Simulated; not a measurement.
C₂H₁₀Al₂S₂, SMILES `[CH3][Al@H-]1[SH+][Al@@H-]([CH3])[SH+]1`, 16 atoms. The species carries charge 0 and has multiplicity 1. All runs use 4 threads of an Arm Neoverse V2 on a shared host. Correlated methods freeze the cores.

Question: How many basis functions does each run have, and how long does it take? RKS revPBE-D4/def2-TZVPP energy; RKS PBE0-D4/def2-TZVP relaxation (12 steps); RKS PBE0-D4/def2-QZVPP energy; RHF-CCSD(T)/def2-SVP energy; RHF-MP2/def2-QZVPP energy; RKS ωB97M-V/def2-SVP energy; RHF-MP2/def2-TZVPP energy; RKS PBE0-D4/def2-SVP energy; RKS B2PLYP (frozen core)/def2-TZVPP energy; RKS ωB97M-V/def2-TZVPP energy and forces; RKS PBE0-D4/def2-TZVP frequencies; RKS ωB97M-V/def2-QZVPP energy. (Estimate.)

Answer: The calculation gave: Other jobs shared the machine, so times are rough.

```
                              level                    job  functions  wall time  peak host memory (GiB)
               RKS PBE0-D4/def2-SVP                 energy        150      2.7 s                    0.42
           RKS revPBE-D4/def2-TZVPP                 energy        370        6 s                    0.76
               RKS ωB97M-V/def2-SVP                 energy        150       12 s                    0.65
                 RHF-MP2/def2-TZVPP                 energy        370       12 s                     1.4
RKS B2PLYP (frozen core)/def2-TZVPP                 energy        370       17 s                     1.4
               RHF-CCSD(T)/def2-SVP                 energy        150       22 s                     1.1
             RKS PBE0-D4/def2-QZVPP                 energy        694       35 s                     4.1
             RKS ωB97M-V/def2-TZVPP      energy and forces        370       35 s                     2.2
             RKS ωB97M-V/def2-QZVPP                 energy        694       67 s                     4.9
                 RHF-MP2/def2-QZVPP                 energy        694       80 s                     7.2
              RKS PBE0-D4/def2-TZVP  relaxation (12 steps)        270      120 s                     1.1
              RKS PBE0-D4/def2-TZVP            frequencies        270     10 min                     1.2
```
